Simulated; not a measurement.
Species: At22+. Configuration: [Kr] 4d10 4f14 5s2 5p1.

All-electron calculation, Dirac Kohn-Sham, relativistic LDA (MacDonald-Vosko exchange, VWN5 correlation), spin-unpolarised, spherical densities, finite nucleus; open shells fill j = l - 1/2 first; Fermi nuclear charge, rms radius 5.5391 fm. Program: a radial shooting solver on a logarithmic mesh with Libxc functionals.

Energy parts (hartree):
part                       energy
total                 -22669.0140
kinetic                26637.1784
electron-nucleus      -56353.8908
Hartree                 7379.7665
exchange-correlation    -332.0681

Orbitals (lengths in bohr, moments of r in powers of bohr; <r^-3> diverges for s and p1/2; r(90%) holds 90 % of the orbital's charge):
[
 {"orbital": "1s1/2", "occ.": "2", "eigenvalue (hartree)": "-3509.878", "<r>": "0.01537", "<r^-3>": "-", "r(90%)": "0.0282", "small-component weight": "1.05e-01"},
 {"orbital": "2s1/2", "occ.": "2", "eigenvalue (hartree)": "-652.7873", "<r>": "0.06386", "<r^-3>": "-", "r(90%)": "0.100", "small-component weight": "2.45e-02"},
 {"orbital": "2p1/2", "occ.": "2", "eigenvalue (hartree)": "-629.3204", "<r>": "0.05217", "<r^-3>": "-", "r(90%)": "0.0875", "small-component weight": "2.46e-02"},
 {"orbital": "2p3/2", "occ.": "4", "eigenvalue (hartree)": "-535.1115", "<r>": "0.06141", "<r^-3>": "26320", "r(90%)": "0.0997", "small-component weight": "2.14e-02"},
 {"orbital": "3s1/2", "occ.": "2", "eigenvalue (hartree)": "-173.9653", "<r>": "0.1658", "<r^-3>": "-", "r(90%)": "0.244", "small-component weight": "8.31e-03"},
 {"orbital": "3p1/2", "occ.": "2", "eigenvalue (hartree)": "-163.2026", "<r>": "0.1563", "<r^-3>": "-", "r(90%)": "0.236", "small-component weight": "8.27e-03"},
 {"orbital": "3p3/2", "occ.": "4", "eigenvalue (hartree)": "-141.8959", "<r>": "0.1730", "<r^-3>": "6328", "r(90%)": "0.259", "small-component weight": "7.34e-03"},
 {"orbital": "3d3/2", "occ.": "4", "eigenvalue (hartree)": "-124.1975", "<r>": "0.1498", "<r^-3>": "1121", "r(90%)": "0.233", "small-component weight": "7.24e-03"},
 {"orbital": "3d5/2", "occ.": "6", "eigenvalue (hartree)": "-119.6795", "<r>": "0.1548", "<r^-3>": "900.6", "r(90%)": "0.239", "small-component weight": "7.00e-03"},
 {"orbital": "4s1/2", "occ.": "2", "eigenvalue (hartree)": "-55.35872", "<r>": "0.3625", "<r^-3>": "-", "r(90%)": "0.519", "small-component weight": "2.94e-03"},
 {"orbital": "4p1/2", "occ.": "2", "eigenvalue (hartree)": "-50.59478", "<r>": "0.3619", "<r^-3>": "-", "r(90%)": "0.525", "small-component weight": "2.85e-03"},
 {"orbital": "4p3/2", "occ.": "4", "eigenvalue (hartree)": "-45.18640", "<r>": "0.3957", "<r^-3>": "1619", "r(90%)": "0.572", "small-component weight": "2.50e-03"},
 {"orbital": "4d3/2", "occ.": "4", "eigenvalue (hartree)": "-37.39347", "<r>": "0.3950", "<r^-3>": "265.1", "r(90%)": "0.586", "small-component weight": "2.31e-03"},
 {"orbital": "4d5/2", "occ.": "6", "eigenvalue (hartree)": "-36.36531", "<r>": "0.4053", "<r^-3>": "208.3", "r(90%)": "0.600", "small-component weight": "2.22e-03"},
 {"orbital": "4f5/2", "occ.": "6", "eigenvalue (hartree)": "-26.13075", "<r>": "0.3996", "<r^-3>": "49.27", "r(90%)": "0.621", "small-component weight": "1.90e-03"},
 {"orbital": "4f7/2", "occ.": "8", "eigenvalue (hartree)": "-25.87608", "<r>": "0.4046", "<r^-3>": "46.64", "r(90%)": "0.628", "small-component weight": "1.87e-03"},
 {"orbital": "5s1/2", "occ.": "2", "eigenvalue (hartree)": "-24.16455", "<r>": "0.7260", "<r^-3>": "-", "r(90%)": "1.01", "small-component weight": "1.04e-03"},
 {"orbital": "5p1/2", "occ.": "1", "eigenvalue (hartree)": "-22.25695", "<r>": "0.7478", "<r^-3>": "-", "r(90%)": "1.05", "small-component weight": "9.86e-04"},
 {"orbital": "5p3/2", "occ.": "0", "eigenvalue (hartree)": "-20.74791", "<r>": "0.8001", "<r^-3>": "465.4", "r(90%)": "1.12", "small-component weight": "9.01e-04"},
 {"orbital": "5d3/2", "occ.": "0", "eigenvalue (hartree)": "-17.71384", "<r>": "0.8505", "<r^-3>": "72.47", "r(90%)": "1.20", "small-component weight": "7.99e-04"},
 {"orbital": "5d5/2", "occ.": "0", "eigenvalue (hartree)": "-17.43214", "<r>": "0.8650", "<r^-3>": "57.83", "r(90%)": "1.22", "small-component weight": "7.82e-04"},
 {"orbital": "6s1/2", "occ.": "0", "eigenvalue (hartree)": "-13.70338", "<r>": "1.232", "<r^-3>": "-", "r(90%)": "1.70", "small-component weight": "5.30e-04"}
]

The highest occupied level is 5p1/2 at -605.64 eV. For comparison, the ionisation energy in NIST's Atomic Spectra Database is 630 eV (theoretical). In exact Kohn-Sham theory the highest level is minus the ionisation energy, but local and semilocal functionals leave it too shallow, through self-interaction and a potential that decays too fast; potentials with the right tail come closer. Summed over all electrons, <r^2> = 8.178 bohr^2, which gives a Langevin (diamagnetic) susceptibility term of -6.48 x 10^-6 cm^3/mol.

Beside tabulated values, note that spin-unpolarised runs miss the spin-polarisation part of the exchange energy of open shells.

The calculation behind this took 0.11 s of wall time on one thread (processor not recorded).
